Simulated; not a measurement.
A nudged elastic band was laid between two geometries of Cl3GeH + H2O (8 atoms, charge 0, multiplicity 1).

Computed with RKS B3LYP-D4/def2-SVP.

```json
{
  "movable images": "7",
  "climbing image": "yes",
  "spring": "5.0 eV/Å²",
  "optimiser": "quadratic models (default)",
  "start path": "through a guess of the saddle point",
  "force threshold": "0.05 eV/Å",
  "iteration limit": "60",
  "end points": "relaxed"
}
```

First end point:

```xyz
8
Properties=species:S:1:pos:R:3
Ge -0.686 0.311 -0.726
H -0.415 -1.092 -1.248
Cl -2.123 1.259 -2.042
Cl -1.598 0.374 1.241
Cl 1.041 1.623 -0.740
H 0.722 -0.974 1.728
O 1.194 -1.100 0.892
H 1.864 -0.400 0.895
```

Last end point:

```xyz
8
Properties=species:S:1:pos:R:3
Ge -0.262 1.160 -0.290
H -0.017 -3.289 0.578
Cl -1.409 0.834 -2.059
Cl -1.543 1.298 1.430
Cl 0.857 2.991 -0.441
H 0.148 -2.592 0.318
O 0.824 -0.221 -0.156
H 1.402 -0.181 0.620
```

What changes between the two ends?

Bonds broken: Ge1–H2, H6–O7. Bonds formed: Ge1–O7, H2–H6. Cl3GeH + H2O becomes Cl3GeHO + H2.

What energy profile does the band end with?

The run converged. The highest image is number 4 of 0 to 8, 2.00 eV above the first end and 1.91 eV above the last; the last end lies 0.10 eV above the first. Neighbouring images differ by up to 1.5 eV, so the band resolves the path poorly. A vibrational analysis at the climbing image gives one clearly imaginary mode, 1492i cm⁻¹: a first-order saddle point. The orbitals stay closed-shell, which can raise the energy where a bond breaks towards radicals; this wasn't checked here.

| image | path coordinate (Å) | energy (eV) | Ge1–H2 (Å) | H6–O7 (Å) | Ge1–O7 (Å) |
| --- | --- | --- | --- | --- | --- |
| 0 | 0.00 | 0.00 | 1.52 | 0.97 | 2.85 |
| 1 | 1.20 | 0.09 | 1.52 | 0.97 | 3.14 |
| 2 | 2.40 | 0.18 | 1.52 | 0.97 | 3.30 |
| 3 | 3.60 | 0.58 | 1.53 | 0.97 | 2.67 |
| 4 | 4.80 | 2.00 | 1.83 | 1.19 | 1.94 |
| 5 | 5.73 | 0.49 | 2.53 | 1.88 | 1.78 |
| 6 | 6.66 | 0.12 | 3.40 | 2.49 | 1.76 |
| 7 | 7.59 | 0.10 | 4.08 | 2.54 | 1.76 |
| 8 | 8.52 | 0.10 | 4.54 | 2.51 | 1.76 |

What is the geometry of the highest image?


```xyz
8
Properties=species:S:1:pos:R:3:forces:R:3
Ge -0.391 0.412 -0.197 0.00 0.00 0.00
H -0.792 -1.365 0.022 0.00 0.00 0.00
Cl -1.188 0.381 -2.207 0.00 0.00 0.00
Cl -1.771 0.887 1.405 0.00 0.00 0.00
Cl 0.818 2.243 -0.231 0.00 0.00 0.00
H 0.235 -1.429 0.283 -0.01 -0.01 0.01
O 1.163 -0.688 0.185 0.01 0.01 -0.01
H 1.926 -0.442 0.740 0.00 0.00 0.00
```

Time of the run: 15 min on 2 threads of Arm Neoverse V1, on a shared host, peak memory 0.34 GiB.
